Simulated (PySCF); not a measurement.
Isomers of C6H9Br. Computed with PySCF 2.14.0, PBE0-D3(BJ)/def2-SVP geometry optimisation, gas phase. One conformer each; no zero-point energy, no entropy. No frequencies were run at this level. Point groups hold within 0.08 Å.

Question: Rank from lowest to highest electronic energy at this level (kcal/mol).
A. `[CH2:1]=[C:2]([Br:3])[C:4](=[CH2:5])[CH2:6][CH3:7]` with C1–C2–C4–C5 174°, C2–C4–C6–C7 -76°
B. `Br[C@@H]1C[C@H]2C[C@@H]1C2`
C. `C[C@@H]1C=C[C@]1(C)Br`
D. `[CH2:1]=[C:2]1[CH2:3][CH2:4][CH2:5][C@@H:6]1[Br:7]` with C1–C2–C3–C4 178°, C2–C3–C4–C5 -24°, C3–C4–C5–C6 37°, C4–C5–C6–Br7 80°
E. `[CH2:1]=[C:2]1[C@@H:3]([Br:4])[C@@H:5]1[CH2:6][CH3:7]` with C3–C5–C6–C7 84°
F. `C[C@@]1(Br)C[C@H]2C[C@H]21`
G. `[Br:1][C:2]1=[CH:3][CH2:4][CH2:5][CH2:6][CH2:7]1` with C2–C3–C4–C5 15°, C3–C4–C5–C6 -45°, C4–C5–C6–C7 61°, C5–C6–C7–C2 -44°
H. `CC(C)=C=C(C)Br`
I. `Br[C@H]1[C@@H]2CC[C@H]1C2`

Answer: G (0.0), D (5.9), B (12.6), I (14.3), A (26.5), C (27.0), F (28.2), H (32.1), E (39.5).

As drawn, the highest has a three-membered ring, which the lowest lacks. Neighbours under 2.5 kcal/mol apart (Br[C@@H]1C[C@H]2C[C@@H]1C2 and Br[C@H]1[C@@H]2CC[C@H]1C2; C=C(Br)C(=C)CC and C[C@@H]1C=C[C@]1(C)Br; C[C@@H]1C=C[C@]1(C)Br and C[C@@]1(Br)C[C@H]2C[C@H]21) can change places with a better method, another conformer or zero-point energy.

```csv
SMILES,E (Eh),E rel (kcal/mol),dipole (D),point group,"A, B, C (MHz)"
BrC1=CCCCC1,-2807.16301,0.0,2.07,C1,"4589, 919.3, 790.6"
C=C1CCC[C@@H]1Br,-2807.15362,5.9,2.12,C1,"2690, 1354, 1067"
Br[C@@H]1C[C@H]2C[C@@H]1C2,-2807.14293,12.6,2.18,C1,"4709, 1074, 1039"
Br[C@H]1[C@@H]2CC[C@H]1C2,-2807.14024,14.3,2.06,Cs,"4937, 1028, 1016"
C=C(Br)C(=C)CC,-2807.12070,26.5,1.74,C1,"3563, 957.9, 816.1"
C[C@@H]1C=C[C@]1(C)Br,-2807.12004,27.0,2.13,C1,"2582, 1426, 1204"
C[C@@]1(Br)C[C@H]2C[C@H]21,-2807.11805,28.2,2.02,C1,"3628, 1204, 1093"
CC(C)=C=C(C)Br,-2807.11182,32.1,2.32,Cs,"2941, 798.8, 732.9"
C=C1[C@@H](Br)[C@@H]1CC,-2807.10011,39.5,1.99,C1,"2298, 1057, 754.4"
```

Run times: 9 timed runs behind this (PBE0-D3(BJ)/def2-SVP geometry optimisation; inputs of 16 atoms) needed 46 s to 2.7 min of wall time each (median 93 s), on one thread of various AMD EPYC, Arm Neoverse and Intel Xeon processors (where recorded). Some hosts were shared with other jobs.
